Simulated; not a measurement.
Consider the formal exchange of groups at the Si–C bond: `[OH][GeH2][C]#C[SiH3]` + `CN[SiH2]F` → `F[SiH2]NC[SiH3]` + `C#[C][GeH2][OH]`.

Program: an electronic-structure code. Geometries: PBE0-D4/def2-TZVP. ΔE: electronic, gas phase. CCSD(T)/CBS is the MP2 limit (def2-TZVPP, def2-QZVPP) plus CCSD(T) − MP2 in def2-TZVPP, frozen cores. DFT in def2-TZVPP. For Ge outer-core shells are correlated without core-valence functions, which leaves a few kJ/mol of doubt a bond. Scalar relativity is left out up to krypton. One conformer a species, not always the lowest.

(1) Is it downhill or uphill in electronic energy at CCSD(T)/CBS, and by how much? (Best estimate.)

(2) What do these levels give: PBE0-D4, ωB97X-V, ωB97M-V, B2PLYP, r2SCAN, CCSD/def2-TZVPP, CCSD(T)/def2-TZVPP, HF/def2-QZVPP, MP2/def2-QZVPP, SCS-MP2/def2-QZVPP, HF/CBS(def2), CCSD/CBS(def2)? (Estimate.)

Largest T1 diagnostic among the species: 0.012.

Results:

(1) Computed: Uphill: ΔE = +0.62 eV.

(2) The program gave: PBE0-D4 0.61, ωB97X-V 0.61, ωB97M-V 0.59, B2PLYP 0.70, r2SCAN 0.66, CCSD/def2-TZVPP 0.64, CCSD(T)/def2-TZVPP 0.64, HF/def2-QZVPP 0.77, MP2/def2-QZVPP 0.66, SCS-MP2/def2-QZVPP 0.68, HF/CBS(def2) 0.77, CCSD/CBS(def2) 0.63 eV.

In def2-TZVPP, CCSD(T) changes the Hartree–Fock value by −0.13 eV (the triples alone add −0.01 eV) and MP2 changes it by −0.10 eV. The D4 term adds −0.07 eV with B3LYP and −0.04 eV with PBE0; it sums over pairs of atoms, weighted by their polarisabilities, and B3LYP, whose exchange is more repulsive, gets the larger term.

B3LYP here is the variant with VWN-RPA as its local correlation; programs differ in this.

Wall-clock times of runs on species here (8 to 13 atoms): PBE0-D4/def2-TZVPP single point (4 runs), 2 to 3.6 s each on 2 to 4 threads; wB97M-V/def2-TZVPP single point (4 runs), 6.5 to 14 s each on 2 to 4 threads; MP2/def2-QZVPP single point (4 runs), 14 to 28 s each on 2 to 4 threads; PBE0-D4/def2-TZVP vibrational analysis (2 runs), 2.4 to 3.2 min each on 2 threads. They ran on various AMD EPYC, Arm Neoverse and Intel Xeon processors (where recorded). Some hosts were shared with other jobs. The program was a development build.
